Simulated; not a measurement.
The sulfur ion S1.5+, 14.5 electrons, occupied as [Ne] 3s2 3p(up 2.25, down 0.25) (fractional occupations, a model configuration).

Calculated with a radial shooting solver on a logarithmic mesh with Libxc functionals: non-relativistic Kohn-Sham, BLYP, spin-polarised, spherical densities, point nucleus.

Energy parts (hartree):
| part | energy |
|---|---|
| total | -397.35495 |
| kinetic | 396.90139 |
| electron-nucleus | -936.16581 |
| Hartree | 167.02907 |
| exchange-correlation | -25.11959 |

Orbitals (lengths in bohr, moments of r in powers of bohr; <r^-3> diverges for s and p1/2):
orbital,occ.,eigenvalue (hartree),<r>,<r^-3>,<r^4>,<r^2>
1s up,1,-88.85510,0.09730,-,0.0004173,0.01273
1s down,1,-88.84292,0.09729,-,0.0004172,0.01272
2s up,1,-8.40376,0.4812,-,0.1381,0.2756
2s down,1,-8.39244,0.4812,-,0.1375,0.2754
2p up,3,-6.43340,0.4428,80.70,0.1300,0.2452
2p down,3,-6.41748,0.4428,80.60,0.1292,0.2449
3s up,1,-1.24772,1.604,-,14.14,2.962
3s down,1,-1.16548,1.617,-,15.02,3.024
3p up,2.25,-0.84212,1.813,7.052,25.26,3.843
3p down,0.25,-0.76566,1.857,6.858,28.97,4.060

The highest occupied level is 3p down at -20.835 eV. Spin moment in Bohr magnetons: 2. Summed over all electrons, <r^2> = 17.69 bohr^2, which gives a Langevin (diamagnetic) susceptibility term of -14 x 10^-6 cm^3/mol. The spin density at the nucleus is -0.1075 e/bohr^3 (1s -0.2072, 2s 0.1086, 3s -0.0089), a Fermi contact field of -5.64 T. Virial ratio -V/T = 2.00114.

Time and hardware: the calculation behind this needed 0.13 s of wall time on one thread (processor not recorded).
